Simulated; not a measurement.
Species: Mt4+. Configuration: [Rn] 5f14 6d(3/2: 4, 5/2: 1) (the NIST ground configuration).

Calculated with a radial shooting solver on a logarithmic mesh with Libxc functionals: Dirac Kohn-Sham, BLYP, spin-unpolarised, spherical densities, finite nucleus; Fermi nuclear charge, rms radius 6.02 fm (estimated from 0.836 A^(1/3) + 0.57 fm).

Energy parts (eV):
part                       energy
total                 -1195899.83
kinetic                1657012.79
electron-nucleus      -3261002.01
Hartree                 426194.55
exchange-correlation    -18105.16

Orbitals (lengths in bohr, moments of r in powers of bohr; r(90%) holds 90 % of the orbital's charge):
orbital  occ.  eigenvalue (eV)  r(90%)      <r>       <r^4>
1s1/2       2        -177837.7  0.0196  0.01034   7.435e-08
2s1/2       2        -35682.82  0.0684  0.04245   9.091e-06
2p1/2       2        -34730.53  0.0579  0.03319   4.807e-06
2p3/2       4        -25432.62  0.0751  0.04605  0.00001328
3s1/2       2        -9510.742   0.167   0.1121   0.0003261
3p1/2       2        -9046.640   0.159   0.1038   0.0002645
3p3/2       4        -6813.201   0.190   0.1267   0.0005502
3d3/2       4        -6082.466   0.168   0.1082   0.0003330
3d5/2       6        -5687.585   0.177   0.1145   0.0004024
4s1/2       2        -2698.016   0.345   0.2407    0.006168
4p1/2       2        -2472.791   0.343   0.2364    0.005975
4p3/2       4        -1843.780   0.402   0.2786     0.01125
4d3/2       4        -1491.536   0.399   0.2703     0.01078
4d5/2       6        -1386.987   0.415   0.2818     0.01260
4f5/2       6        -923.8191   0.399   0.2615     0.01059
4f7/2       8        -893.4255   0.406   0.2669     0.01139
5s1/2       2        -707.0671   0.675   0.4792     0.09192
5p1/2       2        -608.0940   0.693   0.4883      0.1015
5p3/2       4        -432.2099   0.812   0.5730      0.1918
5d3/2       4        -287.7023   0.882   0.6107      0.2635
5d5/2       6        -262.4198   0.920   0.6371      0.3122
5f5/2       6         -94.8353    1.17   0.7662      0.8134
5f7/2       8         -89.9045    1.20   0.7854      0.9041
6s1/2       2        -153.8577    1.41    1.001       1.751
6p1/2       2        -119.8864    1.53    1.076       2.414
6p3/2       4         -85.8520    1.86    1.307       5.270
6d3/2       4         -47.3016    2.45    1.669       15.35
6d5/2       1         -44.4104    2.58    1.758       18.81

The highest occupied level is 6d5/2 at -44.410 eV. The electron density at the nucleus is 2.675e+07 e/bohr^3.

Run time: the calculation behind this needed 0.23 s of wall time on one thread (processor not recorded).
